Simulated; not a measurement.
Species: the vanadium ion V5+. Configuration: [Ne] 3s2 3p5 3d1 (not the ground configuration).

Calculated with a radial shooting solver on a logarithmic mesh with Libxc functionals: scalar-relativistic Kohn-Sham, exchange-only B88, spin-unpolarised, spherical densities, finite nucleus; Fermi nuclear charge, rms radius 3.6002 fm.

Energy parts (eV):
total: -25605.076
kinetic: 25866.927
electron-nucleus: -59539.001
Hartree: 9215.271
exchange: -1148.274

Orbitals (lengths in bohr, moments of r in powers of bohr; <r^-3> diverges for s and p1/2):
orbital,occ.,eigenvalue (eV),<r^-3>,<r^2>
1s,2,-5449.361,-,0.005936
2s,2,-684.6875,-,0.1121
2p,6,-585.5451,311.5,0.09228
3s,2,-143.7731,-,0.9391
3p,5,-116.6279,42.80,1.032
3d,1,-74.8057,4.234,1.218
4s,0,-50.9729,-,5.175
4p,0,-43.2981,8.931,6.153

The highest occupied level is 3d at -74.806 eV. Summed over all electrons, <r^2> = 9.046 bohr^2, which gives a Langevin (diamagnetic) susceptibility term of -7.16 x 10^-6 cm^3/mol. The electron density at the nucleus is 9959 e/bohr^3 (large components only). The density falls to 0.001 e/bohr^3 at r = 2.41 bohr.

The run behind this took 0.12 s of wall time on one thread (processor not recorded).
